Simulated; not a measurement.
Reactions of `F[SiH]([SiH3])O[SiH3]`.

Program: an electronic-structure code. Geometries: PBE0-D4/def2-TZVP. ΔE: electronic, gas phase. CCSD(T)/CBS is the MP2 limit (def2-TZVPP, def2-QZVPP) plus CCSD(T) − MP2 in def2-TZVPP, frozen cores. This one scheme is used for every species. DFT in def2-TZVPP. def2 core potentials past Kr. For Sn, Te outer-core shells are correlated without core-valence functions, which leaves a few kJ/mol of doubt a bond. Each species was taken in one conformer, which may not be the lowest. Close contacts that the SMILES don't draw, and that count in the energies: H···Al 1.98 Å in `[CH3][AlH][SiH2]S[SiH3]`.

```
                                                                                     reaction  CCSD(T)/CBS(def2) (kJ/mol)
         `F[SiH]([SiH3])O[SiH3]` + `[NH2][Sn][OH]` → `[NH2][Sn][O][SiH3]` + `O[SiH](F)[SiH3]`                          -8
                       `F[SiH]([SiH3])O[SiH3]` + `NC(O)O` → `NC(O)O[SiH3]` + `F[SiH2]O[SiH3]`                           ?
                 `F[SiH]([SiH3])O[SiH3]` + `N[SiH2]N` → `N[SiH](N)[SiH3]` + `O[SiH](F)[SiH3]`                         111
                `F[SiH]([SiH3])O[SiH3]` + `OB(O)[TeH]` → `OB(O)[Te][SiH3]` + `F[SiH2]O[SiH3]`                         -79
                             `F[SiH]([SiH3])O[SiH3]` + `OCO` → `OCO[SiH3]` + `F[SiH2]O[SiH3]`                         -85
                                `F[SiH]([SiH3])O[SiH3]` + PH₃ → `F[SiH]([SiH3])P` + `O[SiH3]`                           ?
`F[SiH]([SiH3])O[SiH3]` + `[CH3][AlH][SiH2]S` → `[CH3][AlH][SiH2]S[SiH3]` + `O[SiH](F)[SiH3]`                          22
```

(1) Fill in the missing values. (An estimate is asked.)

Largest T1 diagnostic: 0.017, for `[NH2][Sn][OH]`.

Answers

(1) Computed: `F[SiH]([SiH3])O[SiH3]` + `NC(O)O` → `NC(O)O[SiH3]` + `F[SiH2]O[SiH3]`: -93.5 kJ/mol; `F[SiH]([SiH3])O[SiH3]` + PH₃ → `F[SiH]([SiH3])P` + `O[SiH3]`: +103.6 kJ/mol.

Wall times of runs on species here (4 to 14 atoms): PBE0-D4/def2-TZVPP single point (18 runs), 0.65 to 5.5 s each; MP2/def2-QZVPP single point (15 runs), 4.1 to 41 s each; PBE0-D4/def2-TZVP relaxation (18 runs), 2.5 s to 7.6 min each; PBE0-D4/def2-TZVP vibrational analysis (15 runs), 8.5 s to 5 min each. They ran on 2 to 4 threads of various AMD EPYC and Arm Neoverse processors (where recorded). Some hosts were shared with other jobs. The program was a development build.
